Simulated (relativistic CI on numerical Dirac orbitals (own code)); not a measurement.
## Rg¹⁰⁵⁺: computed level list

Method of calculation: Dirac-Coulomb-Breit CI, KLI orbitals optimised for each configuration, model QED, unscaled Slater integrals (own radial code, finite nucleus).

Configurations in the expansion (outside the closed core 1s2): 2s2.2p2, 2s.2p3, 2p4, 2s2.2p.3s, 2s2.2p.3p, 2s2.2p.3d, 2p3.3s, 2p3.3p, 2s.2p2.3s, 2p3.3d, 2s2.2p.4s, 2s.2p2.3p, 2s2.2p.4p, 2s2.3s2, 2s2.2p.4d, 2s.2p2.3d. Levels of other configurations are missing.

The lowest level is 2s2.2p2 3P_0, with 67 % of that term; Hund's rules for 2s2.2p2 give 3P with J = 0, in agreement.

```csv
No.,Configuration,Term,J,E (eV),%,Landé g,Lifetime (s)
1,2s2.2p2,3P,0,0.0,67,,
2,2s2.2p2,3P,1,10672.0,100,1.428,1.63e-13
3,2s2.2p2,1D,2,10681.2,66,1.069,4.63e-12
4,2s.2p3,3P°,2,11232.9,50,1.409,8.20e-12
5,2s.2p3,1P°,1,11397.9,33,1.089,8.91e-16
6,2s2.2p2,3P,2,21482.0,66,1.246,4.78e-14
7,2s2.2p2,1S,0,21601.5,66,,4.64e-14
8,2s.2p3,5S°,2,21889.4,51,1.501,3.50e-15
9,2s.2p3,3D°,3,21925.6,100,1.231,3.71e-15
10,2s.2p3,3P°,0,22084.1,100,,1.15e-15
11,2s.2p3,1D°,2,22116.6,74,0.986,5.92e-16
12,2s.2p3,3S°,1,22119.8,52,1.267,6.01e-16
13,2s.2p3,3P°,1,22124.0,62,1.203,1.07e-15
14,2p4,3P,2,22711.8,66,1.249,6.04e-16
15,2p4,1S,0,22832.9,66,,5.82e-16
16,2s2.2p.3s,3P°,0,29685.5,100,,4.64e-16
17,2s2.2p.3s,3P°,1,29686.9,67,1.237,4.05e-16
18,2s2.2p.3p,3D,1,29829.8,74,0.569,2.92e-14
19,2s2.2p.3p,3P,0,29953.7,65,,1.22e-14
20,2s.2p2.3s,5P,1,30219.7,38,1.912,4.60e-16
21,2s.2p2.3s,3P,0,30313.6,66,,4.83e-16
22,2s.2p2.3p,3P°,1,30387.3,33,1.245,2.61e-16
23,2s.2p2.3p,3P°,0,30396.7,55,,2.39e-14
24,2s.2p3,3P°,2,32828.4,50,1.396,1.17e-15
25,2s.2p3,1P°,1,32993.0,34,1.098,4.94e-16
26,2s2.2p.3p,3D,2,33034.9,50,1.104,5.76e-15
27,2s2.2p.3p,3P,1,33038.6,50,1.488,6.21e-15
28,2s2.2p.3d,3F°,2,33136.6,75,0.703,6.73e-16
29,2s2.2p.3d,3D°,1,33163.1,50,0.821,7.27e-17
30,2p4,3P,1,33474.6,100,1.428,3.92e-16
```

Energies count from the lowest computed level; ° marks odd parity; lifetimes are radiative, by E1, M1, E2, M2, E3 decay to levels of this space only.

The mean weight of the leading LS term, summed over parents, in these 30 levels is 64 %, and that of the leading jj configuration (from the same eigenvectors) 100 %, so jj coupling describes them better and the LS labels are nominal.

At this charge energies of transitions that change n are usually good to better than 1 %, and those within a shell (Δn = 0) to a few per cent.

LS names give the leading component of a level, which can be under half, so a name can repeat, a term be missing and a line seem to break the LS rules.

Run time: the calculation behind this needed 0.89 s (wall time) on one thread (processor not recorded).
